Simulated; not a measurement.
C₂H₄BFO₂ (`OC1(O)CB1F`), relaxed with RKS PBE-D4/def2-SVP from a rough embedded geometry. The force threshold is 0.03 eV/Å; the program also tests the step.

Charge 0, multiplicity 1.

Start:

```xyz
10

O    -1.450    0.569    0.616
C    -0.268    0.339   -0.120
O    -0.284    0.758   -1.459
C     0.526   -0.929    0.195
B     1.128    0.594    0.614
F     2.155    1.435    1.217
H    -2.108   -0.025    0.294
H    -0.922    0.085   -1.921
H     0.162   -1.465    1.148
H     1.060   -1.361   -0.583
```

```json
{"step": "1", "energy (eV)": "-9607.2431", "largest force (eV/Å)": "3.988", "largest move (Å)": "0.000"}
{"step": "2", "energy (eV)": "-9608.0335", "largest force (eV/Å)": "1.707", "largest move (Å)": "0.118"}
{"step": "3", "energy (eV)": "-9608.1868", "largest force (eV/Å)": "1.137", "largest move (Å)": "0.141"}
{"step": "4 (rejected)", "energy (eV)": "-9607.9821", "largest force (eV/Å)": "2.507", "largest move (Å)": "0.127"}
{"step": "5", "energy (eV)": "-9608.2331", "largest force (eV/Å)": "0.209", "largest move (Å)": "0.063"}
{"step": "6 (rejected)", "energy (eV)": "-9608.2059", "largest force (eV/Å)": "0.618", "largest move (Å)": "0.055"}
{"step": "7", "energy (eV)": "-9608.2376", "largest force (eV/Å)": "0.047", "largest move (Å)": "0.028"}
{"step": "8", "energy (eV)": "-9608.2377", "largest force (eV/Å)": "0.045", "largest move (Å)": "0.006"}
{"step": "9", "energy (eV)": "-9608.2379", "largest force (eV/Å)": "0.003", "largest move (Å)": "0.004"}
```

End:

```xyz
10

O    -1.447    0.658    0.612
C    -0.278    0.458   -0.123
O    -0.325    0.776   -1.480
C     0.571   -0.836    0.257
B     1.075    0.577    0.607
F     2.022    1.311    1.158
H    -2.044   -0.100    0.441
H    -0.763    0.034   -1.948
H     0.160   -1.483    1.056
H     1.030   -1.395   -0.580
```

Hardware: 4 threads of a server CPU on a shared host. Wall time 9.5 s, peak host memory 0.15 GiB.
